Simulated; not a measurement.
Gas-phase electronic energies from the program, PBE0-D4/def2-TZVP geometries. CCSD(T)/CBS is the MP2 limit (def2-TZVPP, def2-QZVPP) plus CCSD(T) − MP2 in def2-TZVPP, frozen cores. This one scheme is used for every species. For Se outer-core shells are correlated without core-valence functions, which leaves a few kJ/mol of doubt a bond. Scalar relativity is left out up to krypton. One conformer a species, not always the lowest. Close contacts that the SMILES don't draw, and that count in the energies: Se···Al 2.70 Å in `[AlH2][CH2][SiH2][SeH]`.

`[AlH2][CH2][SiH2][SeH]` + H–F → `F[SiH2][SeH]` + `[CH3][AlH2]`  (ligand exchange at the Si–C bond)

`[AlH2][CH2][SiH2][SeH]`:

Z-matrix (Å, degrees):
```
Al
Si 1 2.899
Se 1 2.705 2 49.7
C 1 2.010 2 38.7 3 -158.2
H 1 1.590 2 130.1 3 -72.0
H 1 1.592 2 105.4 3 89.7
H 2 1.483 1 107.0 3 -94.0
H 2 1.486 1 142.5 3 78.1
H 3 1.471 1 92.1 2 -92.0
H 4 1.093 1 110.3 2 116.5
H 4 1.092 1 114.6 2 -119.5
```

H–F:

```xyz
2

F    -0.145    0.085   -0.428
H     0.145   -0.085    0.428
```

`F[SiH2][SeH]`:

Z-matrix (Å, degrees):
```
Si
Se 1 2.258
F 1 1.598 2 112.3
H 1 1.479 2 110.7 3 -119.2
H 1 1.479 2 106.0 3 117.8
H 2 1.469 1 92.7 3 77.5
```

`[CH3][AlH2]`:

Z-matrix (Å, degrees):
```
C
Al 1 1.950
H 1 1.093 2 112.5
H 1 1.093 2 112.6 3 123.1
H 1 1.097 2 109.5 3 -118.4
H 2 1.590 1 120.6 3 29.8
H 2 1.590 1 120.6 3 -151.5
```

```json
{"species": "`[AlH2][CH2][SiH2][SeH]`", "CCSD/CBS(def2) energy (Eh)": "-2974.06954"}
{"species": "H–F", "CCSD/CBS(def2) energy (Eh)": "-100.38944"}
{"species": "`F[SiH2][SeH]`", "CCSD/CBS(def2) energy (Eh)": "-2791.44306"}
{"species": "`[CH3][AlH2]`", "CCSD/CBS(def2) energy (Eh)": "-283.04887"}
```

Work out ΔE.

ΔE = (-2791.44306) + (-283.04887) − (-2974.06954) − (-100.38944) = -0.03295 Eh = -20.7 kcal/mol. CCSD(T)/CBS gives -18.9 kcal/mol.

Largest T1 diagnostic among the species: 0.010.

In def2-TZVPP, CCSD(T) changes the Hartree–Fock value by +11.8 kcal/mol (the triples alone add +1.8 kcal/mol) and MP2 changes it by +12.8 kcal/mol. Leaving LDA and LC-ωPBE aside and taking each functional with its dispersion term where it has one, the values, not all of them listed here, spread over 8.5 kcal/mol, from B2PLYP to revPBE-D4. LDA lies +4.3 kcal/mol from PBE without D4. The D4 term adds +4.3 kcal/mol with B3LYP and +2.3 kcal/mol with PBE0; it sums over pairs of atoms, weighted by their polarisabilities, and B3LYP, whose exchange is more repulsive, gets the larger term.

B3LYP here is the variant with VWN-RPA as its local correlation; programs differ in this.

Wall times of runs on species here (2 to 11 atoms): PBE-D4/def2-TZVPP single point (4 runs), 0.2 to 4.5 s each on 2 to 4 threads; PBE0-D4/def2-TZVPP single point (4 runs), 0.15 to 4.2 s each on 2 to 4 threads; LC-wPBE/def2-TZVPP single point, 3.3 s on 4 threads; MP2/def2-QZVPP single point (2 runs), 21 s each on 2 to 4 threads; CCSD(T)/def2-TZVPP single point (4 runs), 0.25 s to 1.9 min each on 2 to 4 threads; CCSD(T)/def2-QZVPP single point (2 runs), 0.75 s to 6.2 min each on 2 threads. The processor was AMD EPYC 7R13 (where recorded). Some hosts were shared, and the program was a development build.
